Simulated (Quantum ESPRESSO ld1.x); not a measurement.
Species: U II. Configuration: [Rn] 5f3 6d2 (not the ground configuration).

All-electron calculation, Dirac Kohn-Sham, PBEsol, spin-unpolarised, spherical densities, point nucleus; open shells fill j = l - 1/2 first. Program: ld1.x of Quantum ESPRESSO 7.5.

Energy parts (eV):
part                    energy
total                  -763980
kinetic                 937555
electron-nucleus      -1973290
Hartree                 284590
exchange-correlation    -12834

Orbitals (lengths in bohr, moments of r in powers of bohr; <r^-3> diverges for s and p1/2):
orbital  occ.  eigenvalue (eV)   <1/r>  <r^-3>       <r^4>  small-component weight
1s1/2       2          -115802   123.0       -   1.955e-07                1.28e-01
2s1/2       2         -21629.8   31.08       -  0.00002655                3.01e-02
2p1/2       2         -20852.9   30.96       -  0.00001521                3.02e-02
2p3/2       4         -17025.0   22.78   35320  0.00002873                2.55e-02
3s1/2       2         -5462.45   11.30       -   0.0009451                1.03e-02
3p1/2       2         -5110.37   11.19       -   0.0008024                1.03e-02
3p3/2       4         -4228.41   9.028    8758    0.001276                8.89e-03
3d3/2       4         -3672.69   8.932    1559   0.0008075                8.78e-03
3d5/2       6         -3493.82   8.497    1200   0.0009221                8.44e-03
4s1/2       2         -1394.37   4.841       -     0.01921                3.74e-03
4p1/2       2         -1236.02   4.726       -     0.01959                3.64e-03
4p3/2       4         -1006.00   3.981    2309     0.02989                3.11e-03
4d3/2       4         -754.341   3.802   385.4     0.03140                2.90e-03
4d5/2       6         -712.063   3.649   288.6     0.03529                2.77e-03
4f5/2       6         -381.289   3.382   71.15     0.03779                2.43e-03
4f7/2       8         -370.276   3.324   66.59     0.04001                2.38e-03
5s1/2       2         -312.961   2.146       -      0.3485                1.20e-03
5p1/2       2         -251.566   2.033       -      0.4201                1.11e-03
5p3/2       4         -197.083   1.757   544.7      0.6477                9.25e-04
5d3/2       4         -107.473   1.534   74.88       1.112                7.32e-04
5d5/2       6         -99.4065   1.476   55.27       1.267                6.92e-04
5f5/2       3          -8.1156  0.9138   5.631       19.24                2.90e-04
5f7/2       0          -7.2983  0.8854   5.075       23.39                2.75e-04
6s1/2       2         -52.0423  0.9021       -       8.570                2.90e-04
6p1/2       2         -34.4284  0.7951       -       14.24                2.30e-04
6p3/2       4         -25.6468  0.6784   83.65       25.03                1.74e-04
6d3/2       2          -7.2370  0.4305   5.204       189.9                6.86e-05
6d5/2       0          -6.6965  0.4079   3.627       233.6                6.15e-05

The highest occupied level is 6d3/2 at -7.237 eV. The configuration is held as typed, so some empty levels lie below it. The density falls to 0.001 e/bohr^3 at r = 4.51 bohr. Summed over all electrons, <r^2> = 75.14 bohr^2, which gives a Langevin (diamagnetic) susceptibility term of -59.5 x 10^-6 cm^3/mol.

Cost: the calculation behind this took 2.2 s on one thread (processor not recorded).
